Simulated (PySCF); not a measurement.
C4H7B.
Structure used (GFN2-xTB), in Å, numbered top down from 1:
```xyz
12
C4H7B angstrom
B      1.135    1.404    0.176
C      0.636    0.007    0.610
C     -0.824   -0.435    0.610
C     -1.091   -0.302   -0.855
C      0.095   -1.054   -0.344
H      2.046    1.868    0.745
H      0.648    2.013   -0.692
H      1.187   -0.448    1.435
H     -1.426   -0.775    1.425
H     -1.907   -0.888   -1.262
H     -0.957    0.652   -1.344
H      0.459   -2.042   -0.529
```

The closed-shell ground state was solved at several levels (PySCF, density fitting, gas phase, non-relativistic).

| level | basis functions | HOMO (eV) | LUMO (eV) | gap (eV) | dipole (D) |
| --- | --- | --- | --- | --- | --- |
| PBE0/def2-SVPD | 156 | -7.14 | -1.25 | 5.89 | 1.46 |
| B3LYP/pcJ-1 | 205 | -6.91 | -1.45 | 5.46 | 1.52 |

Question: What might PBE0/pcSseg-1 (120 basis functions) give for the same quantities?

Answer: HOMO -7.13 eV, LUMO -1.23 eV, gap 5.90 eV, dipole 1.49 D.

Question: How far do the dipole and the HOMO energy spread over the levels?

Answer: The dipole runs from 1.46 to 1.52 D (mean 1.49 D) and the HOMO from -7.14 to -6.91 eV.

One conformer stands for the species.

Wall-clock times with 12 atoms in the input: TDDFT PBE0/def2-SVPD, 16 s on one thread of Arm Neoverse V2; PBE0/pcSseg-1 NMR shielding, 16 s on one thread of Arm Neoverse N1; B3LYP/pcJ-1 indirect spin-spin coupling, 36 s on one thread of Arm Neoverse N1. Each time covers all that its run computed. The hosts were shared, so the times are rough.
